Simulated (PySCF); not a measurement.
Nuclear quadrupole coupling in bromine oxoborane

Species: bromine oxoborane, BBrO.
Cartesian coordinates in Å at the PBE0-D3(BJ)/def2-TZVP level; atoms count from 1:
```
atom  x, y, z in Å
O1    -1.4106    0.2930   -0.0315
B2    -0.2217    0.1098   -0.0410
Br3    1.5907   -0.1747   -0.0549
```

Field gradients from the PBE0/pcSseg-2 density (PySCF, non-relativistic), principal values in atomic units, ordered |Vxx| ≤ |Vyy| ≤ |Vzz|:

| atom | Vxx | Vyy | Vzz |
| --- | --- | --- | --- |
| O1 | 0.2230 | 0.2230 | -0.4460 |
| B2 | 0.1503 | 0.1503 | -0.3005 |
| Br3 | -2.7307 | -2.7309 | 5.4617 |

**Question.** Find the asymmetry η = (Vxx − Vyy)/Vzz and the couplings χ = eQV/h (234.96 MHz × Q in barn × V in au), with Q(17O) = −0.0256 b, Q(11B) = 0.04059 b, Q(79Br) = 0.313 b.

**Answer.** 
| atom | environment | nucleus | η | χzz (MHz) | χxx (MHz) | χyy (MHz) |
| --- | --- | --- | --- | --- | --- | --- |
| O1 | oxygen bonded to B | 17O | 0.00 | 2.683 | -1.341 | -1.341 |
| B2 | boron bonded to Br and O | 11B | 0.00 | -2.866 | 1.433 | 1.433 |
| Br3 | bromine bonded to B | 79Br | 0.00 | 401.7 | -200.8 | -200.8 |

The gradient is axial or nearly so (η below 0.05) at O1, B2 and Br3. 

**Question.** What is Vzz at Br3 in SI units (1 au = 9.71736 × 10²¹ V/m²)?

**Answer.** 5.4617 au = 53.073 × 10²¹ V/m².

Geometry: PBE0-D3(BJ)/def2-TZVP; no solvent, vibrations or thermal averaging. The calculation is non-relativistic, for bromine too.

These values come from a run that also computed NMR shieldings. Time: 3.5 s; peak memory 0.55 GiB. Hardware: an AMD EPYC 9R45 with one thread, no GPU, shared host.
